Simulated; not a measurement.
CBrF2 (SMILES F[C](F)Br), doublet, at a GFN2-xTB geometry; HF/STO-3G.

A correct input:

The program was given this input:
Input:
```yaml
crystal:
  periodic: [false, false, false]
  atoms:
    - {symbol: F, position_ang: [-1.57352811, -1.04114216, -0.03377203]}
    - {symbol: C, position_ang: [-0.89371429, 0.04181420, 0.31289616]}
    - {symbol: F, position_ang: [-1.50674876, 1.12833503, -0.13295287]}
    - {symbol: Br, position_ang: [0.94527936, -0.02958917, -0.01076723]}
basis:
  gaussian:
    orbitals: STO-3G
hamiltonian:
  xc: hf
magnetization: {spin_polarized: true, initial_magnetization: 1}
```

It converges to -2778.10604 Eh.

Edit:
```diff
   atoms:
-    - {symbol: F, position_ang: [-1.57352811, -1.04114216, -0.03377203]}
+    - {symbol: F, position: [-1.57352811, -1.04114216, -0.03377203]}
```

### Question
Predict the outcome of the edited job.

### Answer
position was typed without its unit. The program stops before any SCF cycle: `Error: invalid value for 'crystal.atoms': an atom of a molecule in open space has symbol and position_ang alone`.

Edit:
```diff
   xc: hf
-magnetization: {spin_polarized: true, initial_magnetization: 1}
```

### Question
What happens when this is run?

### Answer
The magnetization block was left out for an open shell. The run ends without an error, but with the result of another method (restricted open-shell): -2778.10477 Eh against -2778.10604 Eh for the correct input (0.79 kcal/mol). Signs: <S^2> 0.75 in place of 0.76.

Edit:
```diff
 crystal:
-  periodic: [false, false, false]
+  periodic: [true, true, true]
   atoms:
```

### Question
What does the program do after this edit?

### Answer
periodic was left true beside a Gaussian basis. The program stops before any SCF cycle: `Error: YAML parse error: error: line 2 column 3: crystal: missing field 'lattice' (a structure is typed as 'lattice' and 'atoms', a molecule's as 'atoms' in Å alone, or read from a run's directory, 'checkpoint')`.

Edit:
Input:
```diff
-    - {symbol: Br, position_ang: [0.94527936, -0.02958917, -0.01076723]}
+    - {symbol: Br, position_ang: [-0.34201620, 0.02039319, 0.21579714]}
 basis:
```

### Question
What does the program do after this edit?

### Answer
Two atoms were placed far too close. The run ends without an error, but with the wrong result: -2764.32323 Eh against -2778.10604 Eh for the correct input (13.78 Eh higher). <S^2> gives no warning: 0.755 against 0.756.
